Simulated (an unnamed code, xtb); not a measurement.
# Isomers of C5H8Ge in order of energy

9 gas-phase structures of C5H8Ge, from a drawn sample of its isomers (lower ones may exist). Each was relaxed with GFN2-xTB; where two conformers were screened, the lower at r2SCAN-D4/def2-SVP is listed:

A. `C#CC1[CH2][GeH2][CH2]1`, a singlet
B. `C[C]1=CC=[CH][GeH2]1`, a singlet
C. `C=[C]1C=[C](C)[GeH2]1`, a singlet
D. `C#[C][GeH2][CH]1CC1`, a singlet
E. `C/C=C\C#[C][GeH3]`, a singlet
F. `C=C[C@@H]1C=[CH][GeH2]1`, a singlet
G. `CC1=[CH][GeH2][CH]=C1`, a singlet
H. `[CH3][GeH]1[CH]=CC=[CH]1`, a singlet
I. `C#CC(=C)[CH2][GeH3]`, a singlet

Task: Make a reasoned guess at their ranking by r2SCAN-D4/def2-SVP single-point energy.

Result: Calculated order at r2SCAN-D4/def2-SVP: H (0.0), G (1.7), B (4.5), C (21.2), F (26.7), E (30.9), A (40.6), I (41.2), D (42.3) kcal/mol. Less than 1 kcal/mol parts A and I, so the order within that pair means little.

Energies above the lowest of each column, in kcal/mol; the last columns are at B3LYP-D3(BJ)/def2-SVP geometries and were run for some of them only (a dash: not run or not comparable):

```json
{"structure": "H", "GFN2-xTB": "8.0", "HF/STO-3G": "0.0", "r2SCAN-D4/def2-SVP": "0.0", "B3LYP-D3(BJ)/def2-SVP": "0.0", "CCSD(T)/def2-SVP + ΔMP2/def2-TZVPP": "0.0"}
{"structure": "G", "GFN2-xTB": "0.0", "HF/STO-3G": "2.4", "r2SCAN-D4/def2-SVP": "1.7", "B3LYP-D3(BJ)/def2-SVP": "1.7", "CCSD(T)/def2-SVP + ΔMP2/def2-TZVPP": "4.2"}
{"structure": "B", "GFN2-xTB": "2.7", "HF/STO-3G": "5.4", "r2SCAN-D4/def2-SVP": "4.5", "B3LYP-D3(BJ)/def2-SVP": "2.5", "CCSD(T)/def2-SVP + ΔMP2/def2-TZVPP": "5.7"}
{"structure": "C", "GFN2-xTB": "19.6", "HF/STO-3G": "33.2", "r2SCAN-D4/def2-SVP": "21.2", "B3LYP-D3(BJ)/def2-SVP": "–", "CCSD(T)/def2-SVP + ΔMP2/def2-TZVPP": "–"}
{"structure": "F", "GFN2-xTB": "25.8", "HF/STO-3G": "41.1", "r2SCAN-D4/def2-SVP": "26.7", "B3LYP-D3(BJ)/def2-SVP": "–", "CCSD(T)/def2-SVP + ΔMP2/def2-TZVPP": "–"}
{"structure": "E", "GFN2-xTB": "18.1", "HF/STO-3G": "33.7", "r2SCAN-D4/def2-SVP": "30.9", "B3LYP-D3(BJ)/def2-SVP": "–", "CCSD(T)/def2-SVP + ΔMP2/def2-TZVPP": "–"}
{"structure": "A", "GFN2-xTB": "25.7", "HF/STO-3G": "32.2", "r2SCAN-D4/def2-SVP": "40.6", "B3LYP-D3(BJ)/def2-SVP": "–", "CCSD(T)/def2-SVP + ΔMP2/def2-TZVPP": "–"}
{"structure": "I", "GFN2-xTB": "25.3", "HF/STO-3G": "51.3", "r2SCAN-D4/def2-SVP": "41.2", "B3LYP-D3(BJ)/def2-SVP": "–", "CCSD(T)/def2-SVP + ΔMP2/def2-TZVPP": "–"}
{"structure": "D", "GFN2-xTB": "29.6", "HF/STO-3G": "35.4", "r2SCAN-D4/def2-SVP": "42.3", "B3LYP-D3(BJ)/def2-SVP": "–", "CCSD(T)/def2-SVP + ΔMP2/def2-TZVPP": "–"}
```

CCSD(T)/def2-SVP + ΔMP2/def2-TZVPP puts H lowest of those it was run on; GFN2-xTB picks G. Flexible structures stand in one conformer each, not always the lowest. Frequencies (GFN2-xTB) were run for B, G, H alone. The ΔMP2 step shifts differences by up to 3.4 kcal/mol, which makes them less sure. ΔMP2 is the change of the MP2 energy from the smaller to the larger basis.

Over these structures GFN2-xTB departs from r2SCAN-D4/def2-SVP by 7.1 kcal/mol on average once a common shift is removed. The r2SCAN-D4/def2-SVP energy: about 2.1 s on a shared host (unnamed code, xtb 6.7.1).

Hardware for the timed runs behind this: 4 threads of Arm Neoverse V1. The machines were shared with other jobs. The unnamed code was a development build.
